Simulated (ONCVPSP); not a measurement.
**Pseudopotential generation for Fr (Z = 87): ONCV, PBEsol, scalar-relativistic.**

Fr, optimised norm-conserving Vanderbilt (ONCV), made with ONCVPSP 4.0.1 (PBEsol, scalar-relativistic). Core [Xe] 4f14 5d10 6s2, reference 6p6 7s1. Waves: 7s: rc 3.30 bohr, ncon 4, nbas 7, qcut 2.5 1/bohr, local; 6p: rc 3.30 bohr, ncon 4, nbas 7, qcut 4.8 1/bohr, 2 projectors, debl 3.8 Ha; d scattering state at 0.04 Ha: rc 2.70 bohr, ncon 3, nbas 6, qcut 3.9 1/bohr, 1 projector. Local part: the s channel. Core correction: none.

All-electron outer shells of the reference configuration (PBEsol, scalar-relativistic, ld1.x):

| shell | level (eV) | outermost node (bohr) | outermost maximum (bohr) |
| --- | --- | --- | --- |
| 6p | -12.24 | 1.01 | 1.93 |
| 7s | -2.17 | 2.12 | 4.58 |

(1) Does this generation succeed?

Results:

(1) No. ONCVPSP 4.0.1 stopped with "test_data: rc < rc(lloc) for l = 2. Not allowed.": the input breaks a rule of the program: no channel may have a smaller radius than the local channel.

Timing: the ONCVPSP run behind this lasted 0.01 s of wall time on one thread (processor not recorded).
